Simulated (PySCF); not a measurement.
Cost against size for one kind of job: GIAO PBE0/pcSseg-1 NMR shielding, non-relativistic, gas phase in PySCF; work: shieldings, charges and field gradients. Hardware: one thread, Arm Neoverse N1 (aarch64) (shared host). Other jobs ran on the host; a repeat could differ by tens of per cent or more. Peak memory is the resident size of the whole Python process, interpreter and libraries included.

```
            species (SMILES)  atoms  electrons  basis functions  SCF cycles  wall time  peak memory
                     BN(B)BC     13         36              125          12          ?            ?
               B/C=C/O[SiH3]     12         46              127          14       20 s     0.59 GiB
              CC(=O)C[SiH2]O     14         56              149          14          ?            ?
              CO[SiH2]C(C)=O     14         56              149          14       28 s     0.70 GiB
                COC[SiH2]C=O     14         56              149          14          ?            ?
[SiH3]N([SiH3])[SiH2]C(Cl)Cl     16         98              199          14       68 s     0.91 GiB
```

Q: Estimate the withheld figures.

A: `BN(B)BC`: 18 s, 0.55 GiB; `CC(=O)C[SiH2]O`: 30 s, 0.71 GiB; `COC[SiH2]C=O`: 30 s, 0.71 GiB.

Q: Which species took longest, and how many times the shortest run?

A: `[SiH3]N([SiH3])[SiH2]C(Cl)Cl`, at 68 s: about 3.8 times the shortest (18 s).
